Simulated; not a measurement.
Task: Isoelectronic series with 91 electrons, each ion in its NIST ground configuration. Method: scalar-relativistic Kohn-Sham, LDA (Slater exchange, Perdew-Wang correlation), spin-polarised, spherical densities, finite nucleus; open shells are filled with parallel spins first (spin-orbit coupling, left out, can overturn this in heavy ions); Fermi nuclear charge, rms radius of each element as measured or else 0.836 A^(1/3) + 0.57 fm; computed with a radial shooting solver on a logarithmic mesh with Libxc functionals. Total energies (hartree) and orbital eigenvalues (hartree) (* marks an orbital that is empty in some or all of the ions):

ion,configuration,E (hartree),5f down*,5f up,6p down,6p up
Pa,[Rn] 5f2 6d1 7s2,-27177.0245,-0.06757,-0.10725,-0.80363,-0.84357
Md10+,[Rn] 5f5,-35563.3701,-6.44927,-6.59277,-6.31806,-6.39691
Sg15+,[Rn] 5f5,-40359.8372,-11.89306,-12.06097,-10.72993,-10.81399

Estimate the row of Cm5+ ([Rn] 5f5).

Result: E (hartree) -31179.3311; 5f down* -2.25475; 5f up -2.36853; 6p down -2.82498; 6p up -2.90011.

Time and hardware: 4 timed runs behind this took 0.32 to 0.34 s of wall time each, on one thread (processor not recorded).
